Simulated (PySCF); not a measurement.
Mean polarisability (bohr³) of eight silicon and germanium compounds: PBE beside M06-2X, computed with PySCF for isolated molecules in the bases named; differences from unrounded values. The eight are the first of their class met in an unordered collection, after screening for sound electronic states; none was chosen by its value. Each molecule has one DFT geometry for both levels.

```json
[
 {"molecule": "C₄H₈OSi, SMILES OCCC#C[SiH3]", "basis": "def2-TZVP", "M06-2X": "78.7"},
 {"molecule": "GeH2ClBr, SMILES [Br][GeH2][Cl]", "basis": "def2-TZVPD", "M06-2X": "66.1"},
 {"molecule": "C2H5ClO2Si, SMILES C=C(Cl)[SiH](O)O", "basis": "def2-TZVP", "M06-2X": "65.1"},
 {"molecule": "C₄H₁₁NSi, SMILES N([SiH2]C)=C(C)C", "basis": "def2-TZVP", "M06-2X": "83.6"},
 {"molecule": "C4H11NSi, SMILES CC/N=C(\\C)[SiH3]", "basis": "def2-TZVP", "M06-2X": "85.3"},
 {"molecule": "CH8F2Si3, SMILES FC[SiH2][Si@H]([SiH3])F", "basis": "def2-TZVP", "M06-2X": "96.2"},
 {"molecule": "FGeH5SSi, SMILES [SiH2](F)[S][GeH3]", "basis": "def2-TZVP", "M06-2X": "73.1"},
 {"molecule": "C3H7ClSi, SMILES Cl[SiH2]/C=C/C", "basis": "def2-TZVP", "M06-2X": "74.7"}
]
```

**Question.** Estimate the PBE values and say how PBE differs from M06-2X over the set. (An estimate is asked for; the answer gives what the named calculation found.)

**Answer.** 
```tsv
molecule	PBE	difference
C₄H₈OSi, SMILES OCCC#C[SiH3]	83.7	5.0
GeH2ClBr, SMILES [Br][GeH2][Cl]	70.0	3.8
C2H5ClO2Si, SMILES C=C(Cl)[SiH](O)O	68.8	3.7
C₄H₁₁NSi, SMILES N([SiH2]C)=C(C)C	88.5	5.0
C4H11NSi, SMILES CC/N=C(\C)[SiH3]	90.3	5.0
CH8F2Si3, SMILES FC[SiH2][Si@H]([SiH3])F	101.6	5.4
FGeH5SSi, SMILES [SiH2](F)[S][GeH3]	76.5	3.4
C3H7ClSi, SMILES Cl[SiH2]/C=C/C	78.3	3.7
```
PBE lies below M06-2X in 0 and above it in 8 of the eight; the mean signed difference is 4.4 and the largest 5.4 bohr³.
